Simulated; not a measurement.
Species: neutral lawrencium. Configuration: [Rn] 5f14 7s2 7p1.

Calculated with a radial shooting solver on a logarithmic mesh with Libxc functionals: Dirac Kohn-Sham, PBE, spin-unpolarised, spherical densities, point nucleus; open shells fill j = l - 1/2 first.

Energy parts (hartree):
part                        energy
total                  -37785.5006
kinetic                 50254.5307
electron-nucleus      -101273.3289
Hartree                 13828.6809
exchange-correlation     -595.3832

Orbitals (lengths in bohr, moments of r in powers of bohr; r(max) is where P^2 peaks; r(90%) holds 90 % of the orbital's charge):
orbital	occ.	eigenvalue (hartree)	r(90%)	r(max)
1s1/2	2	-5653.868	0.0214	0.006450
2s1/2	2	-1104.481	0.0750	0.04032
2p1/2	2	-1067.753	0.0643	0.02769
2p3/2	4	-816.1555	0.0801	0.03820
3s1/2	2	-288.3759	0.183	0.1148
3p1/2	2	-271.8862	0.175	0.1056
3p3/2	4	-212.2073	0.204	0.1261
3d3/2	4	-187.7172	0.181	0.09608
3d5/2	6	-176.5666	0.189	0.1013
4s1/2	2	-78.11933	0.380	0.2545
4p1/2	2	-70.49165	0.380	0.2498
4p3/2	4	-54.07630	0.435	0.2882
4d3/2	4	-42.48175	0.435	0.2746
4d5/2	6	-39.63074	0.451	0.2850
4f5/2	6	-24.35389	0.440	0.2365
4f7/2	8	-23.54813	0.447	0.2409
5s1/2	2	-18.31605	0.754	0.5147
5p1/2	2	-15.12951	0.781	0.5242
5p3/2	4	-10.77105	0.899	0.5999
5d3/2	4	-6.22191	0.996	0.6309
5d5/2	6	-5.58623	1.04	0.6541
6s1/2	2	-2.66084	1.67	1.072
6p1/2	2	-1.69506	1.88	1.156
6p3/2	4	-1.01504	2.31	1.379
5f5/2	6	-0.54293	1.55	0.7561
5f7/2	8	-0.44552	1.61	0.7726
7s1/2	2	-0.22422	4.95	2.853
6d3/2	0	-0.10615	4.53	1.955
7p1/2	1	-0.08754	6.80	3.656
6d5/2	0	-0.07853	5.10	2.126
7p3/2	0	-0.05014	8.63	4.550

The highest occupied level is 7p1/2 at -2.382 eV. The configuration is held as typed, so some empty levels lie below it. For comparison, the ionisation energy in NIST's Atomic Spectra Database is 4.96 eV (measured). In exact Kohn-Sham theory the highest level is minus the ionisation energy, but local and semilocal functionals leave it too shallow, through self-interaction and a potential that decays too fast; potentials with the right tail come closer. Summed over all electrons, <r^2> = 96.46 bohr^2, which gives a Langevin (diamagnetic) susceptibility term of -76.4 x 10^-6 cm^3/mol. The density falls to 0.001 e/bohr^3 at r = 5.21 bohr.

Beside tabulated values, note that spin-unpolarised runs miss the spin-polarisation part of the exchange energy of open shells.

The run behind this took 0.3 s on one thread (processor not recorded).
